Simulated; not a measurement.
Values are calculated unless marked as measured or tabulated.
Removal energies from the rutherfordium ion Rf3+, [Rn] 5f14 7s1, by Delta-SCF beside the eigenvalue of the level emptied. Code: a radial shooting solver on a logarithmic mesh with Libxc functionals. Model: scalar-relativistic Kohn-Sham, PBEsol, spin-polarised, spherical densities, finite nucleus; Fermi nuclear charge, rms radius of each element as measured or else 0.836 A^(1/3) + 0.57 fm. Open shells are filled with parallel spins first.

removed from	final configuration	Delta-SCF (eV)	-eigenvalue (eV)
7s	[Rn] 5f14	32.168	28.489
5f	[Rn] 5f13 7s1	54.907	45.941
6p	[Hg] 5f14 6p5 7s1	68.170	61.357
6s	[Xe] 4f14 5d10 5f14 6s1 6p6 7s1	113.61	105.72

Cost: 5 timed runs behind this took 0.37 to 0.39 s of wall time each (median 0.38 s), on one thread (processor not recorded).
